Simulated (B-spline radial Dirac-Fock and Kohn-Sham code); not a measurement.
These are calculated numbers from an atomic code on a B-spline grid; the model is relaxed Dirac-Fock hole states (ΔSCF) with Breit and QED corrections and a finite nucleus. Free neutral atoms.

Q: Order these X-ray lines by photon energy, lowest first.
A. Sb Lβ15
B. Pu Mβ
C. W Mα1
D. Cd Lγ1
E. Rn Mα2
F. Cd Lβ6

A: C (1777.9 eV), E (2656.7 eV), F (3422.2 eV), B (3535.7 eV), D (3719.0 eV), A (4101.4 eV).
